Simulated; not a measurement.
An input meant for methyldiphenylsulfonium nonaflate, `C[S+](c1ccccc1)c1ccccc1.O=S(=O)([O-])C(F)(F)C(F)(F)C(F)(F)C(F)(F)F` (charge 0, singlet).

```yaml
crystal:
  periodic: [false, false, false]
  atoms:
    - {symbol: C, position_ang: [-0.654688, -1.567925, 2.143316]}
    - {symbol: S, position_ang: [0.023852, -0.194858, 1.178201]}
    - {symbol: C, position_ang: [-1.398096, 0.850106, 0.914986]}
    - {symbol: C, position_ang: [-2.341766, 1.158904, 1.903801]}
    - {symbol: C, position_ang: [-3.442438, 1.944625, 1.557739]}
    - {symbol: C, position_ang: [-3.597230, 2.398818, 0.241894]}
    - {symbol: C, position_ang: [-2.656551, 2.067272, -0.737012]}
    - {symbol: C, position_ang: [-1.547527, 1.283448, -0.407814]}
    - {symbol: C, position_ang: [1.034758, 0.640488, 2.414518]}
    - {symbol: C, position_ang: [0.704173, 1.845469, 3.040187]}
    - {symbol: C, position_ang: [1.620490, 2.407744, 3.935452]}
    - {symbol: C, position_ang: [2.839285, 1.773343, 4.191930]}
    - {symbol: C, position_ang: [3.162258, 0.578201, 3.539323]}
    - {symbol: C, position_ang: [2.268304, 0.007663, 2.631369]}
    - {symbol: H, position_ang: [-1.076953, -1.204229, 3.088515]}
    - {symbol: H, position_ang: [0.190654, -2.252894, 2.288010]}
    - {symbol: H, position_ang: [-1.390764, -2.038746, 1.478946]}
    - {symbol: H, position_ang: [-2.226166, 0.797574, 2.929384]}
    - {symbol: H, position_ang: [-4.186982, 2.196205, 2.318292]}
    - {symbol: H, position_ang: [-4.466427, 3.007722, -0.022153]}
    - {symbol: H, position_ang: [-2.788372, 2.405121, -1.768532]}
    - {symbol: H, position_ang: [-0.819435, 0.981217, -1.164703]}
    - {symbol: H, position_ang: [-0.240525, 2.351411, 2.828292]}
    - {symbol: H, position_ang: [1.375642, 3.352140, 4.430295]}
    - {symbol: H, position_ang: [3.548232, 2.220619, 4.894199]}
    - {symbol: H, position_ang: [4.124498, 0.091671, 3.721457]}
    - {symbol: H, position_ang: [2.515756, -0.906408, 2.078474]}
    - {symbol: O, position_ang: [0.910098, -3.836564, -1.515945]}
    - {symbol: S, position_ang: [0.805473, -2.532948, -0.862353]}
    - {symbol: O, position_ang: [-0.569054, -1.952357, -0.760015]}
    - {symbol: O, position_ang: [1.609936, -2.347333, 0.380868]}
    - {symbol: C, position_ang: [1.648895, -1.345615, -2.038149]}
    - {symbol: F, position_ang: [1.411357, -0.067769, -1.633083]}
    - {symbol: F, position_ang: [2.977429, -1.552423, -1.982855]}
    - {symbol: C, position_ang: [1.259960, -1.445223, -3.532811]}
    - {symbol: F, position_ang: [1.720927, -2.601458, -4.028392]}
    - {symbol: F, position_ang: [1.893853, -0.422393, -4.169492]}
    - {symbol: C, position_ang: [-0.244394, -1.331081, -3.879481]}
    - {symbol: F, position_ang: [-0.869321, -2.467688, -3.559631]}
    - {symbol: F, position_ang: [-0.797822, -0.296502, -3.202347]}
    - {symbol: C, position_ang: [-0.511095, -1.058090, -5.383962]}
    - {symbol: F, position_ang: [-1.810944, -1.242148, -5.625430]}
    - {symbol: F, position_ang: [-0.198686, 0.196469, -5.704405]}
    - {symbol: F, position_ang: [0.189388, -1.891595, -6.150907]}
basis:
  gaussian: {orbitals: cc-pVTZ, fitting: {mean_field: def2-universal-jkfit}}
total_charge: 3
magnetization: {spin_polarized: true, initial_magnetization: 1}
hamiltonian: {xc: {name: wB97}, pseudopotentials: {relativity: none}}
scf: {omitted_lower_state_checks: [starts]}
output: {forces: true}
```

```sh
$ dft run in.yaml --threads 2 --pin off --events-out ev --progress --plain --max-ram 22528MiB --backend cuda --devices 0, --max-vram 18GiB
```

Shortened log:

```
Functional definition: wB97
  name "wB97"
  cite "Chai & Head-Gordon, J. Chem. Phys. 128, 084106 (2008) doi:10.1063/1.2834918"
  cite "Becke, J. Chem. Phys. 107, 8554 (1997) doi:10.1063/1.475007"
  parameter omega = 0.4/bohr
  parameter cx1 = 1.13116
  parameter cx2 = -2.74915
  parameter cx3 = 12.0900
  parameter cx4 = -5.71642
  parameter css1 = -2.55352
  parameter css2 = 11.8926
  parameter css3 = -26.9452
  parameter css4 = 17.0927
  parameter cos1 = 3.99051
  parameter cos2 = -17.0066
  parameter cos3 = 1.07292
  parameter cos4 = 8.88211
  # The coefficients of nought are those of the uniform gas.
  exchange = spin_sum(e_x_unif_sr(omega)*poly(b97_u_x, 1, cx1, cx2, cx3, cx4)) + exact_x_lr(omega)
  correlation = spin_sum(e_c_pw_same_spin*poly(b97_u_same, 1, css1, css2, css3, css4))
      + integral(e_c_pw_opposite_spin*poly(b97_u_opposite, 1, cos1, cos2, cos3, cos4))
these checks for a lower state are left out or cut short: starts
2689 factors; integrals over basis functions are off by at most 8.9e-1 eV
2689 factors; integrals over basis functions are off by at most 1.8e-5 eV
mean field evaluation 1: about -70033.8851 eV, gradient 9.9e1 eV
mean field evaluation 2: about -69731.2841 eV, gradient 2.0e2 eV
mean field evaluation 4: about -70063.3852 eV, gradient 2.7e1 eV
mean field evaluation 8: about -70071.9124 eV, gradient 9.2e0 eV
mean field evaluation 16: about -70075.0700 eV, gradient 2.4e0 eV
mean field evaluation 32: about -70075.2025 eV, gradient 6.6e-6 eV
mean field -70075.20247402 eV, -2575.2161922422 hartree, gradient 6.6e-6 eV, S^2 1.840555; 0 other end points of the search recorded, 0 dependent functions left out
the calculation of the forces begins
reference -70075.20245668 eV, -2575.2161916047 hartree; 125, 124 occupied and 995, 996 virtual orbitals, 2689 factors
Total energy: -70075.20245668 eV, -2575.2161916047 hartree
Atom 0 force     0.069038    -0.011343    -0.010208 eV/Å
Atom 1 force    -0.521979     0.785841     1.115839 eV/Å
Atom 2 force     0.442184    -0.091196    -0.330049 eV/Å
Atom 3 force     1.699030    -1.112897     0.067441 eV/Å
Atom 4 force    -1.777283     1.401638    -1.214487 eV/Å
Atom 5 force    -0.476017     0.133061     0.545842 eV/Å
Atom 6 force    -1.912765     1.266299    -0.528044 eV/Å
Atom 7 force     1.677078    -1.462601     1.171754 eV/Å
Atom 8 force    -1.745455     1.692024     0.101788 eV/Å
Atom 9 force    -1.020221    -2.154789    -2.056407 eV/Å
Atom 10 force     0.429222     1.044220     0.923723 eV/Å
Atom 11 force     1.536832    -1.331038    -0.105325 eV/Å
Atom 12 force     1.007828     1.360888     1.492957 eV/Å
Atom 13 force     0.107032    -0.580666    -0.378974 eV/Å
Atom 14 force     0.114806    -0.184519    -0.248223 eV/Å
Atom 15 force    -0.279355     0.080349     0.129793 eV/Å
Atom 16 force     0.098461     0.052928     0.270053 eV/Å
Atom 17 force    -0.113076     0.057627    -0.214263 eV/Å
Atom 18 force     0.145034    -0.035575    -0.199402 eV/Å
Atom 19 force     0.246847    -0.171284     0.071839 eV/Å
Atom 20 force     0.005953    -0.030249     0.216469 eV/Å
Atom 21 force    -0.128952     0.106386    -0.001899 eV/Å
Atom 22 force     0.343681    -0.057064     0.106741 eV/Å
Atom 23 force     0.086078    -0.206732    -0.059339 eV/Å
Atom 24 force    -0.187205    -0.126358    -0.187833 eV/Å
Atom 25 force    -0.244534     0.144060     0.006734 eV/Å
Atom 26 force     0.101177     0.198807     0.185858 eV/Å
Atom 27 force    -0.398207    -1.473337     0.251651 eV/Å
Atom 28 force     0.530563     4.477352     0.757568 eV/Å
Atom 29 force     1.583412    -1.972339    -0.172401 eV/Å
Atom 30 force    -1.224087    -1.364577    -1.645689 eV/Å
Atom 31 force     1.129846     0.185508    -0.656069 eV/Å
Atom 32 force    -0.213024    -0.363574     0.500318 eV/Å
Atom 33 force    -0.742029    -0.133582     0.433737 eV/Å
Atom 34 force     0.074850     0.185971    -1.368503 eV/Å
Atom 35 force    -0.052528     0.046540     0.419003 eV/Å
Atom 36 force    -0.187938    -0.412923     0.692040 eV/Å
Atom 37 force     0.063851    -0.074005    -0.848466 eV/Å
Atom 38 force    -0.047531    -0.200056     0.463418 eV/Å
Atom 39 force    -0.205306     0.280955     0.633018 eV/Å
Atom 40 force    -0.163478     0.000254    -1.253600 eV/Å
Atom 41 force     0.157962     0.012629     0.313542 eV/Å
Atom 42 force     0.031806    -0.034312     0.260541 eV/Å
Atom 43 force    -0.041602     0.071678     0.347512 eV/Å
Dipole moment:    -1.264063     3.770043     7.420742 e Å
Checks for a lower state left out: starts
```

Task: Something in this input is off. What?

Result: The charge is far from what the species holds (3 typed, 0 meant). The calculation finished and met its thresholds. The result belongs to that input, not to the species as meant. The charge 3 doublet is spin-contaminated (final ⟨S²⟩ up to 1.84, 0.75 for a pure state).

Timing: the run behind this (44 atoms in its input) took 55 s of wall time on one NVIDIA H100 GPU, with 2 threads of AMD EPYC 7R13. The host and GPU were shared with other jobs. The program was a development build.
